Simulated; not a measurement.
Consider the formal exchange of groups at the Si–C bond: `F[SiH2]NC[SiH3]` + `N=C1OCO1` → `N=C1OC([SiH3])O1` + `CN[SiH2]F`.

Calculated with an electronic-structure code (gas phase, PBE0-D4/def2-TZVP geometries, no zero-point term in ΔE). CCSD(T)/CBS is the MP2 limit (def2-TZVPP, def2-QZVPP) plus CCSD(T) − MP2 in def2-TZVPP, frozen cores. DFT in def2-TZVPP. B3LYP here is the variant with VWN-RPA as its local correlation; programs differ in this. One conformer a species, not always the lowest.

(1) Is it downhill or uphill in electronic energy at CCSD(T)/CBS, and by how much? (Best estimate.)

(2) What do these levels give: PBE0-D4, B3LYP-D4, ωB97X-V, PBE0, B3LYP, HF/def2-TZVPP, MP2/def2-TZVPP, SCS-MP2/def2-TZVPP, CCSD(T)/def2-TZVPP, HF/def2-QZVPP, MP2/def2-QZVPP, HF/CBS(def2)? (An estimate is asked.)

Largest T1 diagnostic among the species: 0.015.

Answers

(1) The program gave: Nearly level: ΔE = +0.3 kcal/mol.

(2) The calculation gave: PBE0-D4 1.1, B3LYP-D4 0.1, ωB97X-V 0.6, PBE0 0.6, B3LYP -0.9, HF/def2-TZVPP 0.1, MP2/def2-TZVPP 0.7, SCS-MP2/def2-TZVPP 0.3, CCSD(T)/def2-TZVPP 0.5, HF/def2-QZVPP 0.0, MP2/def2-QZVPP 0.5, HF/CBS(def2) 0.0 kcal/mol.

From PBE to PBE0 (25 % exact exchange), in def2-TZVPP and without D4, ΔE moves by +0.8 kcal/mol. The D4 term adds +1.0 kcal/mol with B3LYP and +0.5 kcal/mol with PBE0; it sums over pairs of atoms, weighted by their polarisabilities, and B3LYP, whose exchange is more repulsive, gets the larger term.

Wall-clock times of runs on species here (8 to 13 atoms): PBE0-D4/def2-TZVPP single point (4 runs), 1.5 to 3.4 s each on 2 to 4 threads; PBE0-D4/def2-TZVP vibrational analysis (2 runs), 62 s to 3.2 min each on 2 threads. They ran on various AMD EPYC, Arm Neoverse and Intel Xeon processors. The hosts were shared, and the program was a development build.
